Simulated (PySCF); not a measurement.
## Spinor energies of Bh⁷⁷⁺ (bohrium, charge +77)

Start: [Ar] 3d10 4s2. Calculated with PySCF 2.14 in an even-tempered Gaussian basis (15 s from 17 bohr⁻², ratio 2.8; 14 p from 22 bohr⁻², ratio 2.8; 8 d from 40 bohr⁻², ratio 2.8; 4 f from 87 bohr⁻², ratio 3): generalised Hartree-Fock with the X2C-1e Hamiltonian and a Gaussian nucleus; one run each with spin-orbit coupling (SO) switched off, then screened by Boettger's factors.

| spinor shell | electrons | ε, spin-free (eV) | ε, screened SO (eV) | weight of nominal j (screened SO) | rms radius, screened SO (bohr) |
| --- | --- | --- | --- | --- | --- |
| 1s1/2 | 2 | -175754.8 | -175547.6 | 1.000 | 0.0118 |
| 2s1/2 | 2 | -39577.6 | -39514.7 | 1.000 | 0.0482 |
| 2p1/2 | 2 | -32060.0 | -38502.4 | 1.000 | 0.0397 |
| 2p3/2 | 4 | -32060.0 | -30094.1 | 1.000 | 0.0513 |
| 3s1/2 | 2 | -14307.8 | -14290.5 | 1.000 | 0.123 |
| 3p1/2 | 2 | -12233.3 | -13841.7 | 1.000 | 0.115 |
| 3p3/2 | 4 | -12233.3 | -11723.0 | 1.000 | 0.136 |
| 3d3/2 | 4 | -10853.4 | -11087.4 | 1.000 | 0.117 |
| 3d5/2 | 6 | -10853.4 | -10695.9 | 1.000 | 0.122 |
| 4s1/2 | 2 | -6995.1 | -6991.1 | 1.000 | 0.254 |

| quantity | spin-free | screened SO |
| --- | --- | --- |
| E (hartree) | -35552.48389 | -35795.85209 |
| M_J | 0 | 0 |
| ⟨J²⟩ | 0.000 | 0.000 |
| ⟨L²⟩ | 0.000 | 0.367 |
| ⟨S²⟩ | 0.000 | 0.367 |

Breit and QED terms are absent; they matter most for the inner s and p1/2 levels.

Densities and radii are taken from the X2C orbitals without a picture-change correction, which distorts them close to the nucleus.

Without spin-orbit coupling the j labels of p, d and f shells carry no meaning; the spin-free column gives the mean over the occupied spinors of each nl shell.
